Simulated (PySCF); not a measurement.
Choosing a molecule for a target property.

All species are isolated and taken at one optimised geometry, non-relativistic unless stated. Electronic properties by PySCF.

The conformers computed, where there is a choice (atom-mapped SMILES and torsion angles):
- `[CH2:1]=[CH:2][CH2:3][NH:4][N:5]([CH3:6])[CH2:7][CH3:8]`: C1–C2–C3–N4 -130°, C2–C3–N4–N5 -179°, C3–N4–N5–C6 -146°, N4–N5–C7–C8 -165°
- `[CH3:1][c:2]1[cH:3][c:4]([CH3:5])[c:6]([C:7](=[O:8])[Cl:9])[o:10]1`: C4–C6–C7–O8 0°
- `[CH2:1]=[CH:2][CH2:3][N:4]([NH2:5])[CH:6]([CH3:7])[CH3:8]`: C1–C2–C3–N4 19°, C2–C3–N4–N5 74°, C3–N4–C6–C7 -70°, H–N5–N4–C3 45°, H–N5–N4–C3 -74°
- `[O:1]=[C:2]1[CH:3]=[CH:4][CH2:5][C@@H:6]1[C:7]([F:8])([F:9])[F:10]`: C5–C6–C7–F8 61°

**Question.** Wanted: HOMO energy between -7.4 eV and -6.4 eV (PBE0/pcSseg-1) and dipole moment below 5 D (PBE0/pcSseg-1), at GFN2-xTB geometries. Which candidate meets both?
A. `C=CCN(N)C(C)C`
B. `Cc1cc(C)c(C(=O)Cl)o1`
C. `O=C1C=CC[C@@H]1C(F)(F)F`
D. `C=CCNN(C)CC`

**Answer.** D. Computed values:
```
                species  HOMO energy  dipole moment
O=C1C=CC[C@@H]1C(F)(F)F     -7.69 eV         4.56 D
   Cc1cc(C)c(C(=O)Cl)o1     -7.10 eV         5.32 D
            C=CCNN(C)CC     -6.43 eV         1.32 D
          C=CCN(N)C(C)C     -6.30 eV         1.56 D
```

Timing: 4 timed runs behind this (PBE0/pcSseg-1 NMR shielding; inputs of 15 to 22 atoms) took 36 s to 1.9 min of wall time each, on one thread of AMD EPYC 7B13 or Arm Neoverse V1 (where recorded). Some hosts were shared with other jobs.
